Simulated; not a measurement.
Kinetic energies: the exact non-interacting value of the Kohn-Sham orbitals and orbital-free approximations, in hartree. Species: La3+ [Xe]; Ca+ [Ar] 4s1; Ac2+ [Rn] 7s1; Gd3+ [Xe] 4f7; Xe53+ 1s1. Calculated with a radial shooting solver on a logarithmic mesh with Libxc functionals: non-relativistic Kohn-Sham, exchange-only B88, spin-polarised, spherical densities, point nucleus. Every spin shell is full or empty, so the densities are truly spherical. Functionals are evaluated on that one density, not self-consistently.

functional         La3+      Ca+     Ac2+     Gd3+    Xe53+
exact           8219.87  676.558  23721.7  10819.7  1457.85
Thomas-Fermi     7797.5   629.56    22667    10280   1338.0
von Weizsacker   3274.3   383.44   8101.3   4143.8   1457.9
TF + vW           11072   1013.0    30768    14423   2795.8
TF + vW/9        8161.3   672.16    23567    10740   1500.0
TF + vW/5        8452.4   706.25    24287    11108   1629.5
APBEK            8225.6   677.90    23736    10823   1490.0
revAPBEK         8239.2   680.02    23767    10840   1503.1
Perdew 92        8162.0   672.25    23569    10741   1500.3
Thakkar          8165.7   675.14    23533    10741   1495.2
Ernzerhof        8182.5   675.73    23614    10766   1558.0

Run times: 5 timed runs behind this took 0.04 to 0.28 s of wall time each (median 0.19 s), on one thread (processor not recorded).
